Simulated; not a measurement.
Reactions of C$_{4}$H$_{7}$Al (`C=C[C](=C)[AlH2]`).

Calculated with an electronic-structure code (gas phase, PBE0-D4/def2-TZVP geometries, no zero-point term in ΔE). CCSD(T)/CBS adds triple-zeta CCSD(T) − MP2 to the extrapolated MP2 energy (def2 sets, frozen cores). This one scheme is used for every species. Double bonds are as drawn, so ΔE can hold a change between cis and trans. DFT in def2-TZVPP. def2 core potentials past Kr. For Br, I outer-core shells are correlated without core-valence functions, which leaves a few kJ/mol of doubt a bond. Scalar relativity is left out up to krypton. Each species was taken in one conformer, which may not be the lowest. Close contacts that the SMILES don't draw, and that count in the energies: Cl···Al 2.60 Å in `[CH3][Al]([OH])[CH2]Cl`; Cl···Al 2.50 Å in `[CH3][Al]([AlH2])[CH2]Cl`.

| reaction | CCSD(T)/CBS(def2) (kcal/mol) |
| --- | --- |
| `C=C[C](=C)[AlH2]` + `[CH3][Al]([OH])[CH2]Cl` → `[CH3][Al]([AlH2])[CH2]Cl` + `C=CC(=C)O` | ? |
| `C=C[C](=C)[AlH2]` + `[SiH3]N[SiH3]` → `[AlH2][N]([SiH3])[SiH3]` + `C=CC=C` | ? |
| `C=C[C](=C)[AlH2]` + `[SiH3]Br` → `[AlH2][Br]` + `C=CC(=C)[SiH3]` | -17.0 |
| `C=C[C](=C)[AlH2]` + `ICCI` → `[AlH2][CH2]CI` + `C=CC(=C)I` | 4.2 |
| `C=C[C](=C)[AlH2]` + `[OH][AlH2]` → `C=C[O][AlH2]` + `C=[CH][AlH2]` | 13.7 |
| `C=C[C](=C)[AlH2]` + H₂O → `C=[C](O)[AlH2]` + `C=C` | 14.7 |
| `C=C[C](=C)[AlH2]` + `NCF` → `FC[NH][AlH2]` + `C=CC=C` | -21.5 |
| `C=C[C](=C)[AlH2]` + `C/C=C/S` → `C/C=C\[S][AlH2]` + `C=CC=C` | -27.2 |
| `C=C[C](=C)[AlH2]` + `CO[SiH2]BO` → `CO[SiH2][BH][AlH2]` + `C=CC(=C)O` | ? |
| `C=C[C](=C)[AlH2]` + `O=CO` → `C=COC=O` + `C=[CH][AlH2]` | 16.7 |

Task: Fill in the missing values. (Best estimate.)

Result: the program gave: `C=C[C](=C)[AlH2]` + `[CH3][Al]([OH])[CH2]Cl` → `[CH3][Al]([AlH2])[CH2]Cl` + `C=CC(=C)O`: +46.6 kcal/mol; `C=C[C](=C)[AlH2]` + `[SiH3]N[SiH3]` → `[AlH2][N]([SiH3])[SiH3]` + `C=CC=C`: -25.2 kcal/mol; `C=C[C](=C)[AlH2]` + `CO[SiH2]BO` → `CO[SiH2][BH][AlH2]` + `C=CC(=C)O`: +53.8 kcal/mol.

Largest T1 diagnostic: 0.016, for `O=CO`.

Wall-clock times of runs on species here (3 to 13 atoms): PBE0-D4/def2-TZVPP single point (27 runs), 0.2 to 7 s each on 2 to 4 threads; PBE0-D4/def2-TZVP relaxation (27 runs), 0.8 s to 3.5 min each on 2 to 4 threads, plus one NVIDIA H100 GPU for one of the runs; CCSD(T)/def2-TZVPP single point (27 runs), 0.3 s to 5.1 min each on 2 to 4 threads, plus one NVIDIA H100 GPU for 2 of the runs; PBE0-D4/def2-TZVP vibrational analysis (18 runs), 0.8 s to 2.8 min each on 2 to 4 threads. They ran on various AMD EPYC, Arm Neoverse and Intel Xeon processors (where recorded). Some hosts and some GPUs were shared with other jobs. The program was a development build.
